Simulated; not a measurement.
Basis-set extrapolation for `Cc1cccc(C)n1` (PBE0-D4/def2-TZVP geometry, frozen core). Multiplicity 1, RHF reference.

```
                      def2-TZVPP   def2-QZVPP
                 HF  -324.893102  -324.907065
    MP2 correlation    -1.330518    -1.415460
CCSD(T) correlation    -1.436349      not run
```

Energies in hartree. Use E(X) = E(∞) + A·exp(−7.88·√X) for Hartree–Fock and E(X) = E(∞) + B·X^(−2.97) for correlation, with X = 3 and 4, and add CCSD(T) minus MP2 of the smaller set to the MP2 limit.

Question: What is the CCSD(T) energy at the basis-set limit?

Answer: HF limit: -324.907065 + (-0.013963) × 0.13774 = -324.90899. MP2 limit: -1.415460 + (-0.084942) × 0.74074 = -1.47838. Higher-order term: -1.436349 − (-1.330518) = -0.10583. Total: -326.49320 hartree, 429.9 kJ/mol below CCSD(T)/def2-TZVPP.

Wall-clock time of a run on this molecule: CCSD(T)/def2-TZVPP single point, 23 s. It ran on one NVIDIA H100 GPU, with 2 threads of AMD EPYC 7R13. Shared host and GPU; development build.
